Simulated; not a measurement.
A set of 12 reactions (group exchange), with CCSD(T)/CBS values in kJ/mol:

```
                                                           reaction     ΔE
                          `C#C[Se]BF` + `CCN` → `NCBF` + `C#C[Se]C`   66.4
    `N[SiH](F)CCl` + `CC/C(O)=C/F` → `C[SiH](F)CCl` + `NC/C(O)=C\F`   99.6
        `C[SiH](N)[AlH2]` + `[SbH3]` → `C[SiH]([AlH2])[SbH2]` + NH₃  -29.7
  `CNBBr` + `C[CH]1[AlH][SiH2]1` → `C[C@H]1[AlH][Si@@H]1C` + `NBBr`  -69.5
                          `C=C(F)BCl` + `CBF` → `CB(F)BCl` + `C=CF`   53.1
                      `FBOC[SiH3]` + SiH₄ → `[SiH3]BOC[SiH3]` + H–F  172.4
                `B[SiH](B)F` + `C[SiH3]` → `B[SiH](B)[SiH2]C` + H–F  100.1
`C[SiH2][SiH2]C=N` + `[F][GeH3]` → `C[SiH2][GeH2][F]` + `N=C[SiH3]`   -8.2
                 `F[SiH2][BH][SnH3]` + BH₃ → `BB[SiH2]F` + `[SnH4]`  -12.7
                      `B[Si](C)(N)F` + `BO` → `C[Si](N)(F)BO` + BH₃    7.4
          `N[SiH2]N[SiH](N)F` + `CCC` → `CC[SiH2]N` + `CN[SiH](N)F`  123.1
                `CB(O)[SeH]` + `C/C=C\F` → `CB(O)/C=C/F` + `C[SeH]`   54.1
```

Computed with an electronic-structure code on PBE0-D4/def2-TZVP structures; ΔE is electronic, products minus reactants. CCSD(T)/CBS is the MP2 limit (def2-TZVPP, def2-QZVPP) plus CCSD(T) − MP2 in def2-TZVPP, frozen cores. This one scheme is used for every species. Double bonds are as drawn, so ΔE can hold a change between cis and trans. DFT in def2-TZVPP. B3LYP here is the variant with VWN-RPA as its local correlation; programs differ in this. Elements past krypton have def2 core potentials. For Br, Ge, Sb, Se, Sn outer-core shells are correlated without core-valence functions, which leaves a few kJ/mol of doubt a bond. Scalar relativity is left out up to krypton. Each species was taken in one conformer, which may not be the lowest.

**Question.** Give the mean, mean absolute and largest difference (level minus CCSD(T)/CBS, kJ/mol) for: PBE0-D4, ωB97X-V, ωB97M-V, B2PLYP, PBE, PBE0, B3LYP, HF/def2-TZVPP, MP2/def2-TZVPP, CCSD/def2-TZVPP, CCSD(T)/def2-TZVPP, HF/CBS(def2), MP2/CBS(def2), CCSD/CBS(def2). (An estimate is asked.)

**Answer.** The calculation gave: 
| level | mean | mean absolute | largest |
| --- | --- | --- | --- |
| PBE0-D4 | -5.1 | 6.0 | -18.6 |
| ωB97X-V | 0.5 | 6.4 | 16.5 |
| ωB97M-V | 0.0 | 5.5 | -14.2 |
| B2PLYP | 2.4 | 6.6 | 16.3 |
| PBE | -6.7 | 7.8 | -27.5 |
| PBE0 | -4.0 | 4.8 | -20.9 |
| B3LYP | 1.7 | 9.9 | 22.2 |
| HF/def2-TZVPP | 12.5 | 16.0 | 58.2 |
| MP2/def2-TZVPP | 1.6 | 2.5 | 7.9 |
| CCSD/def2-TZVPP | 2.5 | 4.4 | 17.8 |
| CCSD(T)/def2-TZVPP | 0.8 | 2.6 | 9.5 |
| HF/CBS(def2) | 12.9 | 16.6 | 60.9 |
| MP2/CBS(def2) | 0.9 | 3.5 | -7.6 |
| CCSD/CBS(def2) | 1.8 | 2.6 | 9.7 |

The largest T1 diagnostic in the set is 0.015, for `B[SiH](B)[SiH2]C` (customary mark 0.02).

CCSD(T)/CBS is a level of theory with its own doubt, and the functionals carry their triple-zeta basis error, so these figures describe this set and don't rank the functionals.

Wall-clock times of runs on species here (2 to 15 atoms): PBE0-D4/def2-TZVPP single point (46 runs), 0.15 to 19 s each on 2 to 4 threads, plus one NVIDIA H100 GPU for 2 of the runs; CCSD(T)/def2-QZVPP single point (8 runs), 0.75 to 37 s each on 2 threads, plus one NVIDIA H100 GPU for 2 of the runs; MP2/def2-QZVPP single point (37 runs), 3.5 s to 1.7 min each on 2 to 4 threads, plus one NVIDIA H100 GPU for 2 of the runs; CCSD(T)/def2-TZVPP single point (46 runs), 0.25 s to 20 min each on 2 to 4 threads, plus one NVIDIA H100 GPU for 2 of the runs. They ran on various AMD EPYC, Arm Neoverse and Intel Xeon processors (where recorded). Some hosts and some GPUs were shared, so the times are rough. The program was a development build.
